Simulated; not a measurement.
Two isomers of CH7GeNSi: A = `C=N[SiH2][GeH3]`, B = `[GeH3][SiH]1CN1`.

Computed with an electronic-structure code on PBE0-D4/def2-TZVP structures; ΔE is electronic, products minus reactants. CBS: MP2 limit from def2 TZ/QZ plus the TZ coupled-cluster correction, frozen cores. DFT in def2-TZVPP. B3LYP here is the variant with VWN-RPA as its local correlation; programs differ in this. For Ge outer-core shells are correlated without core-valence functions, which leaves a few kJ/mol of doubt a bond. Scalar relativity is left out up to krypton. One conformer a species, not always the lowest.

(1) Which is lower in electronic energy at CCSD(T)/CBS, and by how much? (Estimate.)

(2) Give E(B) − E(A) in kcal/mol with B3LYP, HF/def2-TZVPP, PBE0-D4, B3LYP-D4, B2PLYP, ωB97M-V, PBE-D4. (Estimate.)

Largest T1 diagnostic: 0.013.

## Answers

(1) Computed: A, by 11.1 kcal/mol.

(2) Computed: B3LYP 13.7, HF/def2-TZVPP 20.5, PBE0-D4 7.8, B3LYP-D4 13.7, B2PLYP 12.9, ωB97M-V 10.4, PBE-D4 8.0. None reverses the order clearly.

In def2-TZVPP, CCSD(T) changes the Hartree–Fock value by −8.3 kcal/mol (the triples alone add −0.6 kcal/mol) and MP2 changes it by −10.6 kcal/mol.

Wall-clock times of runs on species here (11 atoms): PBE-D4/def2-TZVPP single point (2 runs), 2.7 to 2.8 s each; CCSD(T)/def2-TZVPP single point (2 runs), 2.9 to 3 min each. They ran on 4 threads of Arm Neoverse V1. The hosts were shared with other jobs. The program was a development build.
